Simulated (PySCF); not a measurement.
Structure problem from calculated spectra and properties.

Formula: C6H11F3.

* Polarisability: 75.1 au [CAM-B3LYP/def2-SVPD]
* 13C NMR: chemical shifts (computed TMS as zero) by class: 118.3 (1 C), 94.0 (1 C), 43.4 (1 C), 33.9 (1 C), 27.8 (1 C), 11.0 (1 C) ppm [GIAO PBE0/pcSseg-1]
* Valence photoelectron: vertical ionisation energy: 11.38 eV [ΔSCF CAM-B3LYP/def2-SVPD]
* Rotational structure: rotational constants A, B, C: 2.123, 1.140, 0.924 GHz [PBE0-D3(BJ)/def2-SVP]
* Dipole: 2.43 D [CAM-B3LYP/def2-SVPD]
* Triplet: lowest triplet excitation (Tamm–Dancoff): 8.90 eV [TDA CAM-B3LYP/def2-SVPD]
* NMR, other nuclei: isotropic shieldings of nuclei other than C and H, by class: 310 (1 F), 311 (1 F), 345 (1 F) ppm [GIAO PBE0/pcSseg-1]
* 1H NMR: chemical shifts (computed TMS as zero) by class: 6.03 (1 H), 2.00 (1 H), 1.93 (1 H), 1.75 (1 H), 1.43 (1 H), 1.31 (3 H), 0.89 (3 H) ppm [GIAO PBE0/pcSseg-1]
* UV, first state: lowest singlet excitation: 9.08 eV (137 nm, f = 0.010) [TDDFT CAM-B3LYP/def2-SVPD]

Gas-phase values; electronic properties from PySCF, density fitting. Levels stand in brackets. The structure is a single PBE0-D3(BJ)/def2-SVP conformer in the gas phase; no vibrational or solvent corrections. NMR classes are plain means over equivalent atoms (diastereotopic ones count apart unless rotation or inversion swaps them), as if these changed places fast.

**Question.** Propose a structure and show how it fits.

**Answer.** Numbering: `[CH3:1][CH2:2][C@@:3]([CH3:4])([F:5])[CH2:6][CH:7]([F:8])[F:9]`. Its formula, C6H11F3, gives 0 degrees of unsaturation, so no ring and no π bond. 6 carbons fall into 6 classes; from least to most shielded: CHF2 carbon [C7] (118.3 ppm), sp3 C–F carbon [C3] (94.0 ppm), chain CH2 carbon [C6] (43.4 ppm), chain CH2 carbon [C2] (33.9 ppm), methyl carbon [C4] (27.8 ppm), methyl carbon [C1] (11.0 ppm). Hydrogen classes from least to most shielded: 1 H on a CHF2 carbon, C7 (6.03 ppm), 1 H on a chain CH2 carbon, C2 (2.00 ppm), 1 H on a chain CH2 carbon, C6 (1.93 ppm), 1 H on a chain CH2 carbon, C6 (1.75 ppm), 1 H on a chain CH2 carbon, C2 (1.43 ppm), 3 H on a methyl carbon, C4 (1.31 ppm), 3 H on a methyl carbon, C1 (0.89 ppm). The other shieldings belong to: 310 ppm, fluorine of a CF2 group [F9]; 311 ppm, fluorine of a CF2 group [F8]; 345 ppm, alkyl fluorine [F5]. The first electron is taken from the HOMO, whose largest Löwdin shares are 0.16 on the sp3 C–F carbon, 0.15 on a chain CH2 carbon, 0.14 on the alkyl fluorine and 0.11 on a methyl carbon. The optimised geometry has point group C1 and is an asymmetric top. Structure: `[C@@](CC(F)F)(C)(CC)F`. Computed isomers that give other values at the same levels: `C[C@H](F)CCCC(F)F` (13C chemical shifts (computed TMS as zero) by class: 120.2 (1 C), 89.9 (1 C), 40.2 (1 C), 38.0 (1 C), 23.4 (1 C), 22.3 (1 C) ppm); `CC(C)(CF)CC(F)F` (13C chemical shifts (computed TMS as zero) by class: 118.9 (1 C), 94.2 (1 C), 49.4 (1 C), 33.8 (1 C), 26.0 (2 C) ppm); `CC(C)[C@H](C)C(F)(F)F` (13C chemical shifts (computed TMS as zero) by class: 133.8 (1 C), 45.1 (1 C), 27.3 (1 C), 23.4 (1 C), 16.9 (1 C), 6.9 (1 C) ppm). The assignments are read from this structure; whether some other isomer fits the data as well wasn't checked. The mirror image fits equally.

Conformer computed: `[CH3:1][CH2:2][C@@:3]([CH3:4])([F:5])[CH2:6][CH:7]([F:8])[F:9]`: C1–C2–C3–C4 67°, C2–C3–C6–C7 -59°, C3–C6–C7–F8 74°.

Wall times with 20 atoms in the input: PBE0/pcSseg-1 NMR shielding (4 runs), 23 to 70 s each; PBE0-D3(BJ)/def2-SVP geometry optimisation, 72 s; TDDFT CAM-B3LYP/def2-SVPD, 4.5 min. They ran on one thread of various AMD EPYC and Arm Neoverse processors. The times give a sense of scale, and aren't a controlled comparison. The hosts were shared with other jobs, which can slow a run.
